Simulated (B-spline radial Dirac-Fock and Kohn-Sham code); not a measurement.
## Kohn-Sham estimates against Dirac-Fock for the levels of Pu³⁸⁺

System: plutonium as Pu³⁸⁺, [Kr] 4d10 4f10.

The density-functional columns are spherical, spin-unpolarised Dirac-Kohn-Sham results without Breit or QED terms: −ε is minus the orbital energy of the initial state and ΔSCF the difference of two total energies. The reference in the last column comes from ΔSCF Dirac-Fock with Breit, self-energy and vacuum polarisation, finite nucleus, configuration average. All numbers are from a B-spline atomic structure program, in eV; a selection of levels is shown. The Kohn-Sham columns are given as differences from the reference. For the 1s level of heavy atoms much of the gap between ΔSCF and the reference is the Breit and QED part, -793.8 eV here; for other levels the error of the functional can be larger.

| level | LDA −ε − DF | LDA ΔSCF − DF | Dirac-Fock |
| --- | --- | --- | --- |
| K | -27.4 | +793.3 | 123208.5 |
| L1 | -204.7 | -28.9 | 24521.7 |
| L2 | -127.3 | +97.6 | 23678.5 |
| L3 | -173.6 | +3.2 | 19464.7 |
| M1 | -133.4 | -67.0 | 7316.2 |
| M2 | -107.8 | -36.9 | 6936.2 |
| M3 | -109.3 | -46.7 | 5944.6 |
| M4 | -85.0 | -12.5 | 5353.1 |
| M5 | -88.2 | -18.4 | 5156.5 |
| N1 | -74.8 | -39.0 | 2851.3 |
| N2 | -63.4 | -27.2 | 2677.7 |
| N3 | -62.8 | -29.6 | 2396.7 |
| N4 | -46.2 | -12.3 | 2121.0 |
| N5 | -46.5 | -13.3 | 2067.9 |
| N6,7 | -34.1 | +1.1 | 1713.0 |

Values without a named source are computed, but for edge energies of neutral atoms, which are taken from tables.
